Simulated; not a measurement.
CH$_{6}$AlBrO, closed shell: at the end structure of a reaction step.

The input file, in.yaml:

```yaml
crystal:
  periodic: [false, false, false]
  atoms:
    - {symbol: Al, position_ang: [-0.199903, 0.417559, 0.475579]}
    - {symbol: H, position_ang: [0.651307, -1.906977, 0.602460]}
    - {symbol: C, position_ang: [0.067824, 0.515760, -1.433656]}
    - {symbol: O, position_ang: [-1.606370, -0.272662, 1.115273]}
    - {symbol: H, position_ang: [1.303050, -1.557357, 0.738042]}
    - {symbol: Br, position_ang: [1.228182, 1.441674, 1.916309]}
    - {symbol: H, position_ang: [-0.537341, -0.229211, -1.955716]}
    - {symbol: H, position_ang: [1.116942, 0.361279, -1.697155]}
    - {symbol: H, position_ang: [-0.218079, 1.501847, -1.811408]}
    - {symbol: H, position_ang: [-1.805511, -0.271913, 2.050271]}
basis:
  gaussian: {orbitals: def2-TZVPP}
hamiltonian: {xc: {name: B3LYP}, dispersion: d4}
```

Command:

```bash
dft run in.yaml --threads 8 --pin off --events-out ev --progress --plain --max-ram 19148MiB
```

Output of the program:

```
Functional definition: B3LYP
  name "B3LYP"
  cite "Stephens, Devlin, Chabalowski & Frisch, J. Phys. Chem. 98, 11623 (1994) doi:10.1021/j100096a001"
  cite "Becke, Phys. Rev. A 38, 3098 (1988) doi:10.1103/PhysRevA.38.3098"
  cite "Lee, Yang & Parr, Phys. Rev. B 37, 785 (1988) doi:10.1103/PhysRevB.37.785"
  cite "Vosko, Wilk & Nusair, Can. J. Phys. 58, 1200 (1980) doi:10.1139/p80-159"
  parameter a0 = 0.2
  parameter ax = 0.72
  parameter ac = 0.81
  exchange = (1 - a0 - ax)*slater_x + ax*b88_x + a0*exact_x
  correlation = (1 - ac)*vwn_rpa_c + ac*lyp_c
1391 factors; their error is unknown
mean field evaluation 1: about -79818.5411 eV, gradient 8.2e1 eV
mean field evaluation 2: about -79791.5581 eV, gradient 1.4e2 eV
mean field evaluation 4: about -79831.1250 eV, gradient 9.3e0 eV
mean field evaluation 8: about -79831.6601 eV, gradient 4.4e-1 eV
mean field evaluation 16: about -79831.6603 eV, gradient 3.8e-5 eV
mean field -79831.66030189 eV, -2933.7594042517 hartree, gradient 3.8e-5 eV, S^2 0.000000; 0 other end points of the search recorded, 0 dependent functions left out
reference -79831.66058521 eV, -2933.7594146633 hartree; 34, 34 occupied and 202, 202 virtual orbitals, 1391 factors
Total energy: -79831.96596832 eV, -2933.7706372857 hartree
```

The run took about 1.2 s on 8 CPU threads of an Intel Xeon Platinum 8375C (shared host).
